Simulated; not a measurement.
Calculated with an electronic-structure code (gas phase, PBE0-D4/def2-TZVP geometries, no zero-point term in ΔE). CCSD(T)/CBS adds triple-zeta CCSD(T) − MP2 to the extrapolated MP2 energy (def2 sets, frozen cores). This one scheme is used for every species. Functionals use def2-TZVPP. HSE06 is defined as in plane-wave codes. Each species was taken in one conformer, which may not be the lowest.

`[BH2][AlH][O]C` + `N[SiH](F)F` → `BN[SiH](F)F` + `C[O][AlH2]`  (cleavage of the B–Al bond)

```tsv
level	ΔE (kJ/mol)	difference from CCSD(T)/CBS
LDA (SPW92)	-177.3	-10.2
PBE-D4	-165.5	1.6
revPBE-D4	-165.1	2.0
BLYP-D4	-172.5	-5.4
r2SCAN-D4	-169.6	-2.5
PBE0-D4	-164.8	2.3
r2SCANh-D4	-169.5	-2.4
r2SCAN0-D4	-169.5	-2.4
HSE06-D4	-164.9	2.2
BHLYP-D4	-171.9	-4.8
CAM-B3LYP-D4	-174.2	-7.1
ωB97X-V	-166.5	0.6
ωB97M-V	-172.7	-5.6
B2PLYP	-172.5	-5.4
PBE-QIDH	-169.0	-1.9
PBE	-164.3	2.8
revPBE	-159.2	7.9
BLYP	-169.2	-2.1
r2SCAN	-169.4	-2.3
PBE0	-163.8	3.3
r2SCANh	-169.3	-2.2
r2SCAN0	-169.3	-2.2
HSE06	-164.0	3.1
CAM-B3LYP	-173.3	-6.2
LC-ωPBE	-163.9	3.2
RPA@PBE/def2-TZVPP	-167.3	-0.2
HF/def2-SVP	-175.8	-8.7
MP2/def2-SVP	-192.2	-25.1
CCSD/def2-SVP	-182.6	-15.5
CCSD(T)/def2-SVP	-185.7	-18.6
HF/def2-TZVPP	-166.9	0.2
MP2/def2-TZVPP	-176.1	-9.0
SCS-MP2/def2-TZVPP	-173.6	-6.5
CCSD/def2-TZVPP	-166.7	0.4
CCSD(T)/def2-TZVPP	-168.8	-1.7
MP2/def2-QZVPP	-175.2	-8.1
SCS-MP2/def2-QZVPP	-172.7	-5.6
HF/CBS(def2)	-167.3	-0.2
MP2/CBS(def2)	-174.4	-7.3
CCSD/CBS(def2)	-165.1	2.0
CCSD(T)/CBS	-167.1	0
```

(1) What do rigid-rotor, harmonic-oscillator terms from PBE0-D4/def2-TZVP frequencies (298.15 K, 1 bar) make of the CCSD(T)/CBS value? (Estimate.)

Largest T1 diagnostic among the species: 0.012.

Answers

(1) Computed: ΔZPE = +1.0 kJ/mol, ΔH = -168.9 kJ/mol, ΔS = -19 J/(mol·K), ΔG = -163.2 kJ/mol. Modes under 50 cm⁻¹ make the entropy rough.

At CCSD(T), def2-SVP lies −18.6 kJ/mol from the extrapolated value and def2-TZVPP −1.7 kJ/mol. Leaving LDA and LC-ωPBE aside and taking each functional with its dispersion term where it has one, the values, not all of them listed here, spread over 13.2 kJ/mol, from B97M-V to PBE0-D4. LDA lies −13.0 kJ/mol from PBE without D4.

CCSD(T)/CBS has its own doubt, a few kJ/mol and more with outer-core shells, so smaller differences from it don't rank the levels.

Wall-clock times of runs on species here (7 to 10 atoms): revPBE-D4/def2-TZVPP single point (4 runs), 0.65 to 2.4 s each; BHLYP-D4/def2-TZVPP single point (4 runs), 1 to 3.4 s each; B3LYP-D4/def2-TZVPP single point (4 runs), 1.1 to 5.5 s each; r2SCANh-D4/def2-TZVPP single point (4 runs), 1.6 to 6 s each; wB97M-V/def2-TZVPP single point (4 runs), 3.4 to 14 s each; PBE0-D4/def2-TZVP vibrational analysis (4 runs), 27 s to 2.2 min each. They ran on 2 to 4 threads of various AMD EPYC, Arm Neoverse and Intel Xeon processors. The hosts were shared with other jobs. The program was a development build.
